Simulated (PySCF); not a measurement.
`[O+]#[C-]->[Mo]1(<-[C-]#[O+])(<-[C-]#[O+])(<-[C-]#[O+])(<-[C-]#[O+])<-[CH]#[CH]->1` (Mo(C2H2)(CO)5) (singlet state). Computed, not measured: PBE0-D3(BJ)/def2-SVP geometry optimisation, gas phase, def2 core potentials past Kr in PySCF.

```
atom  x, y, z in Å
Mo1   -0.0012   -0.0057   -0.2780
C2     0.0266    0.6181    1.9801
C3    -0.0479   -0.6252    1.9810
H4     0.0865    1.6152    2.3922
H5    -0.1150   -1.6206    2.3960
C6    -0.0073   -0.0055   -2.2801
O7    -0.0119   -0.0075   -3.4273
C8     2.0465   -0.1166   -0.2295
O9     3.1874   -0.1750   -0.2144
C10   -2.0486    0.1066   -0.2340
O11   -3.1895    0.1683   -0.2247
C12    0.1177    2.0337   -0.4095
O13    0.1833    3.1702   -0.5043
C14   -0.1043   -2.0473   -0.4066
O15   -0.1550   -3.1848   -0.4969
```

What is the longest distance between nuclei?

O9···O11, 6.39 Å; the next longest distance is 6.36 Å.

Give the dihedral angles C10–Mo1–C2–C3, C8–Mo1–C2–H4, C12–Mo1–C2–C3, C3–Mo1–C2–H4.

C10–Mo1–C2–C3 89° (synclinal); C8–Mo1–C2–H4 90°; C12–Mo1–C2–C3 180° (antiperiplanar); C3–Mo1–C2–H4 180° (antiperiplanar). Dihedral signs follow IUPAC: positive where, seen along the central bond, the front bond turns clockwise onto the rear one.

What is the repulsion energy of the bare nuclei, Σ ZA·ZB/RAB?

1266.93 Eh over 105 pairs, with full nuclear charges and distances in bohr; the largest single term is 66.61 Eh (Mo1 with C6).

What are the angles C10–Mo1–C14, C2–Mo1–C10, Mo1–C6–O7, Mo1–C10–O11, Mo1–C12–O13?

From the scalar product of the two bond vectors; for C10–Mo1–C14 it is -0.0238 Å² over 2.0509 × 2.0482 Å², cos θ = -0.0057. C10–Mo1–C14 90.3°; C2–Mo1–C10 88.7°; Mo1–C6–O7 179.9°; Mo1–C10–O11 179.2°; Mo1–C12–O13 178.9°.

Where is the centre of mass (commonest isotopes), and what is the radius of gyration?

Mass 263.896 u; centre at (0.000, -0.006, -0.362) Å; Rg = √(Σ m r²/M) = 2.141 Å. As Ia + Ib + Ic = 2 Σ m r², the three principal moments sum to 2419.4 u·Å².

The point group is C2v within 0.08 Å; differences among equivalent distances and angles are scatter left by the optimiser. Whether it is a minimum is left open (no frequencies).

Run time: the PBE0-D3(BJ)/def2-SVP geometry optimisation behind this (15 atoms in its input) took 5.6 min of wall time on one thread of Intel Xeon Platinum 8488C, with a peak memory of 1.1 GiB. The host was shared with other jobs.
